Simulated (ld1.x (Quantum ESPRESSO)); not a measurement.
## BLYP ultrasoft dataset for radium, fully relativistic all-electron reference.

* Element: Ra (Z = 88)
* Generator: ld1.x (Quantum ESPRESSO) 7.5
* Type: ultrasoft
* Functional: BLYP
* Relativity: fully relativistic
* Frozen core: [Xe] 4f14 5d10 6s2
* Valence charge: 8
* Reference configuration: 6p6 6d0 7s1.5 7p0 (charge +0.5)
* Partial waves: 7s (bound): rcut 2.85, rcutus 3.20 bohr; 7s channel at 0.9 Ry: rcut 2.85, rcutus 3.20 bohr; 6p (bound): rcut 2.70, rcutus 3.15 bohr; 7p (bound, empty): rcut 2.70, rcutus 3.15 bohr; 6d (bound, empty): rcut 3.35, rcutus 4.20 bohr; 6d channel at 0.45 Ry: rcut 3.35, rcutus 4.20 bohr
* Local potential: all-electron potential smoothed inside 3.20 bohr (lloc = -1)
* Core correction: Bessel-smoothed model core inside 2.60 bohr
* Augmentation charge: PSQ, radius 2.30 bohr

Open shells are filled in proportion to 2j + 1 (rel_dist='average').

All-electron outer shells of the reference configuration (BLYP, scalar-relativistic, ld1.x):

```
shell  level (eV)  outermost node (bohr)  outermost maximum (bohr)
   6s      -37.46                   0.86                      1.51
   6p      -19.02                   0.98                      1.84
   7s       -5.34                   1.99                      3.95
   6d       -3.48                   1.22                      2.96
   7p       -2.66                   2.54                      5.39
```

Task: Does this generation succeed?

Result: No. ld1.x (Quantum ESPRESSO) 7.5 stopped with "chargeps: negative rho": the pseudo-density turned negative during the self-consistent test, most likely because a state had been found with a wrong node count and its wave set to zero before. Before that it printed "Warning: n=1, l=0 expected 0 nodes, found 1".

Cost: the calculation behind this lasted 0.28 s of wall time on one thread (processor not recorded).
